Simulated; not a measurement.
Ideal-gas functions of CH$_{4}$GeO$_{2}$S (`[OH][Ge]1([SH])[CH2][O]1`) at 500 K and 1 bar, from a frequency run at PBE0-D4/def2-TZVP.

Molar mass 152.72 g/mol, point group C1 (symmetry number 1), electronic degeneracy 1, moments of inertia 114.522, 220.258, 296.289 u Å². Harmonic wavenumbers (cm⁻¹, unscaled): 108, 147, 153, 180, 198, 243, 407, 582, 647, 736, 741, 770, 936, 994, 1108, 1135, 1468, 2715, 3075, 3158, 3884.

Use S(trans) = R[1.5 ln M + 2.5 ln T − 1.1517]; rotational temperatures θ = 24.2544 K / I; S(rot) = R[ln(√π/σ · √(T³/θAθBθC)) + 1.5]; for each mode x = 1.438777 ν̃/T, S = R[x/(eˣ − 1) − ln(1 − e⁻ˣ)] and H = RT x/(eˣ − 1); 1 cm⁻¹ = 0.0119627 kJ/mol; R = 8.31446 J/(mol·K).

Q: By hand: the entropy, in J/(mol·K).

A: Translation 182.3. Rotation: θ = 0.2118, 0.1101, 0.0819 K, giving 120.8. Vibration, mode by mode: 18.06, 15.53, 15.20, 13.88, 13.10, 11.46, 7.46, 4.94, 4.25, 3.47, 3.43, 3.22, 2.21, 1.93, 1.49, 1.40, 0.64, 0.03, 0.01, 0.01, 0.00, in all 121.7. Electronic 0.0. Sum 424.8 J/(mol·K).

Q: By hand: H − E and G − E in kJ/mol, counted from the electronic energy.

A: Zero-point energy ½ × 23385 × 0.0119627 = 139.9; thermal vibration 31.0; translation, rotation and pV give 4 RT = 16.6. H − E = 187.5 kJ/mol, and G − E = 187.5 − 500 × 424.8/1000 = -24.9 kJ/mol.

Vibration gives 29 % of the entropy, 33.6 J/(mol·K) of it from the modes under 150 cm⁻¹: soft modes count most, and the harmonic formula is weakest for them. The sum counts one conformer and one mirror image; others add a mixing term.

Wall-clock times of runs on this molecule (9 atoms): PBE0-D4/def2-TZVP relaxation, 48 s; PBE0-D4/def2-TZVP vibrational analysis, 2.7 min. They ran on 4 threads of Arm Neoverse V1. The hosts were shared, and the program was a development build.
